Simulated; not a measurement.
`CB(C)C=S` + CH₃NH₂ → `CNB(C)C` + `C=S`  (ligand exchange at a B–C bond)

Program: an electronic-structure code. Geometries: PBE0-D4/def2-TZVP. ΔE: electronic, gas phase. CCSD(T)/CBS is the MP2 limit (def2-TZVPP, def2-QZVPP) plus CCSD(T) − MP2 in def2-TZVPP, frozen cores. This one scheme is used for every species. One conformer a species, not always the lowest.

`CB(C)C=S`:

Z-matrix (Å, degrees):
```
C
B 1 1.567
H 1 1.099 2 105.8
H 1 1.092 2 114.6 3 -116.6
H 1 1.092 2 113.0 3 116.5
C 2 1.564 1 122.0 3 -94.0
C 2 1.552 1 118.1 3 84.5
H 6 1.091 2 113.9 1 151.8
H 6 1.100 2 106.6 1 -90.8
H 6 1.093 2 113.0 1 25.7
S 7 1.620 2 114.7 1 -91.5
H 7 1.094 2 125.1 1 86.1
```

CH₃NH₂:

Cartesian coordinates in Å:
```
C 0.208 0.422 -0.319
N -0.294 -0.830 0.221
H 0.238 1.262 0.391
H -0.410 0.724 -1.167
H 1.221 0.272 -0.700
H -1.236 -0.716 0.571
H 0.272 -1.134 1.003
```

`CNB(C)C`:

Cartesian coordinates in Å:
```
C -1.568 0.630 1.289
N -0.382 -0.132 0.989
B 0.366 -0.197 -0.192
C -0.011 0.625 -1.486
C 1.639 -1.132 -0.215
H -2.401 -0.018 1.580
H -1.396 1.342 2.103
H -1.879 1.197 0.413
H -0.062 -0.690 1.766
H -0.924 1.220 -1.430
H -0.108 -0.049 -2.344
H 0.808 1.307 -1.742
H 1.826 -1.658 0.727
H 2.540 -0.557 -0.456
H 1.552 -1.888 -1.003
```

`C=S`:

Cartesian coordinates in Å:
```
C 0.098 -0.023 -0.043
S -1.333 0.319 0.584
H 0.692 0.720 -0.575
H 0.544 -1.016 0.034
```

```
             level  ΔE (kcal/mol)
CCSD(T)/def2-TZVPP          -28.3
    MP2/def2-QZVPP          -27.5
```

Problem. What does CCSD(T)/CBS give? (An estimate is asked.)

Solution. The program gave: -27.6 kcal/mol. The listed levels differ from it by -0.7, 0.1 kcal/mol.

Largest T1 diagnostic among the species: 0.016.

In def2-TZVPP, CCSD(T) changes the Hartree–Fock value by −1.3 kcal/mol (the triples alone add +0.1 kcal/mol) and MP2 changes it by −0.9 kcal/mol.

CCSD(T)/CBS has its own doubt, a few kJ/mol and more with outer-core shells, so smaller differences from it don't rank the levels.

Wall times of runs on species here (4 to 15 atoms): PBE0-D4/def2-TZVPP single point (4 runs), 0.6 to 3.4 s each on 2 to 4 threads; CCSD(T)/def2-QZVPP single point, 19 s on 2 threads; PBE0-D4/def2-TZVP vibrational analysis (3 runs), 12 s to 3.6 min each on 2 to 4 threads; CCSD(T)/def2-TZVPP single point (4 runs), 1.8 s to 15 min each on 2 to 4 threads. They ran on Arm Neoverse V1 or Arm Neoverse V2 (where recorded). Some hosts were shared, so the times are rough. The program was a development build.
